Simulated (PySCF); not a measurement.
# The second ionisation energy along group 16

All values are computed (PySCF 2.14, energy differences of UHF-based or UKS calculations, no spin-orbit coupling). Values in eV. The last column holds reference values (NIST; (s) semi-empirical, (t) theoretical, else measured). Unmarked ones compare directly (S terms, centres of terms, or small fine structure); those marked * lie between the lowest fine-structure levels and include a spin-orbit shift.

```
                                                       element                                   configurations     UHF  MP2 (valence)  SCS-MP2 (valence)  CCSD (valence)  CCSD(T) (valence)         reference
                                O (def2-SVP, non-relativistic)                      [He] 2s2 2p3 → [He] 2s2 2p2  34.727         35.110             34.912          34.897             34.896          35.121 *
                                S (def2-SVP, non-relativistic)                      [Ne] 3s2 3p3 → [Ne] 3s2 3p2  22.811         23.201             23.050          23.114             23.115          23.338 *
                               Se (def2-SVP, non-relativistic)            [Ar] 3d10 4s2 4p3 → [Ar] 3d10 4s2 4p2  20.878         21.239             21.109          21.179             21.184   21.196 ± 0.01 *
Po (def2-SVP with the def2 core potential (60 electrons), ECP)  [Xe] 4f14 5d10 6s2 6p3 → [Xe] 4f14 5d10 6s2 6p2  17.470         17.714             17.629          17.708             17.711  19.3 ± 1.7 (s) *
```

Q: Fill in the row of Te (def2-SVP with the def2 core potential (28 electrons), ECP) ([Kr] 4d10 5s2 5p3 → [Kr] 4d10 5s2 5p2).

A: UHF 18.357; MP2 (valence) 18.654; SCS-MP2 (valence) 18.553; CCSD (valence) 18.619; CCSD(T) (valence) 18.622; reference 18.6 ± 0.4 * (eV).

For Po a determinant mixes LS terms or the coupling is close to jj, so these rows are model values.

"Valence" correlates the outer s and p shells and, in groups 3 to 12 and the f block, the outer d or f shell, open or full, or the next shell where the ion has no valence electron left; the wider scheme adds the next inner shell.
